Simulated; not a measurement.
# Which isomer of CH5AlO2 gives these data?

These gas-phase data were calculated for one isomer of CH5AlO2 at r2SCAN-D4/def2-SVP (harmonic, unscaled wavenumbers; equilibrium rotational constants with average atomic masses):

```
rotational constants            : 14.56, 3.332, 2.759 GHz
all wavenumbers above 1500 cm⁻¹ : 3957, 3069, 3048, 2968, 2025
```

Candidates:

(1) `C1[O][AlH2-][OH+]1`, a singlet
(2) `C[O][AlH][OH]`, a singlet

Which structure fits?

Candidate (2). 1 mode lies between 1700 and 2050 cm⁻¹, one for each Al–H bond, while (1) has 2.

The same quantities for all candidates:

```
     rotational constants (GHz)         wavenumbers above 1500 cm⁻¹  E above the lowest, r2SCAN-D4/def2-SVP (kcal/mol)
(1)         10.19, 6.233, 4.261  3801, 3034, 2951, 1943, 1909, 1535                                               31.6
(2)         14.56, 3.332, 2.759        3957, 3069, 3048, 2968, 2025                                                0.0
```

Harmonic stretches to hydrogen usually lie a few per cent above observed fundamentals. Each candidate is one conformer. Programs: an electronic-structure code.

Run times: 4 timed runs behind this (inputs of 9 atoms) needed 25 to 78 s of wall time each, on 2 threads of Arm Neoverse V1. Launch command: `dft run input.yaml --threads 2 --pin off --max-ram 4350MiB --events-out events.jsonl --progress --plain --runs-dir runs`. The hosts were shared with other jobs. The program was a development build.
